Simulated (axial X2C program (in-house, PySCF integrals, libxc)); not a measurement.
**Which molecule has these constants?**

Computed with an axial X2C code built on PySCF integrals, spin-free (one-electron X2C) or two-component (2c: spin–orbit coupling with atomic mean-field Coulomb and Gaunt terms, which also bring small scalar terms), in Dyall basis sets with cores contracted in-house; open shells are unrestricted.

A two-component PBE0 calculation in a Dyall 3-zeta basis gave Re = 2.515 Å, ωe = 906.0 cm⁻¹, De = 1.65 eV, dipole magnitude 7.21 D, Ω = 0.

**Question.** Which molecule is it?
A. KH
B. CsH
C. LiH
D. FrH
E. RbH

**Answer.** D. The others have LiH 1.597 Å and 1409.0 cm⁻¹ (Ω = 0); KH 2.235 Å and 985.4 cm⁻¹ (Ω = 0); RbH 2.356 Å and 938.7 cm⁻¹ (Ω = 0); CsH 2.474 Å and 897.7 cm⁻¹ (Ω = 0).

Each entry is the lowest single determinant of a limited PBE0 search at one distance. De goes to single-determinant-based atoms at the same level (for ions the charge split of lowest energy) and is withheld (n/a) where an atom does not fit its ground term or J level. Main or longest-lived isotopes.

Cost: 5 timed runs behind this (inputs of 2 atoms) needed 0.54 to 4.9 s of wall time each (median 1.6 s), on one thread of Arm Neoverse V1 (where recorded). Some hosts were shared, so the times are rough.
